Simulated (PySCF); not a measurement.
## Ionisation energy of Cm⁸⁶⁺ by level of theory

Cm⁸⁶⁺ [Ne] (1S) → Cm⁸⁷⁺ [He] 2s2 2p5 (2P), as a difference of total energies. Calculation: PySCF 2.14, in an uncontracted even-tempered set (18 s from 77 bohr⁻², ratio 2.2; 13 p from 100 bohr⁻², ratio 2.2; 5 d from 380 bohr⁻², ratio 2.4; 5 f from 570 bohr⁻², ratio 2.4; 4 g from 850 bohr⁻², ratio 2.4); the spin-free X2C one-electron Hamiltonian (Gaussian nucleus). Correlated levels: nothing frozen; virtual orbitals above 40 to 60 times the deepest correlated orbital energy dropped. The calculations carry no spin-orbit coupling.

| method | ionisation energy (eV) |
| --- | --- |
| UHF | 29137.1 |
| LDA | 29126.7 |
| PBE | 29130.1 |
| PBE0 | 29132.3 |
| r2SCAN | 29138.9 |
| M06-L | 29138.2 |
| TPSS | 29130.7 |
| MP2 (all electrons) | 29139.3 |
| SCS-MP2 (all electrons) | 29139.1 |

Q: How much does correlation contribute at MP2 (all electrons)?

A: 29139.3 − (29137.1) = 2.2 eV, measured against UHF.

A first-order spin-orbit estimate (lowest level to lowest level, LS coupling) adds -1398.2 eV.

For this ion Breit and QED terms and the two-electron picture change, all absent here, outweigh the differences among the correlated methods.

For comparison: 27740 ± 240 eV (theoretical estimate listed by NIST; NIST Atomic Spectra Database, ionization energies).
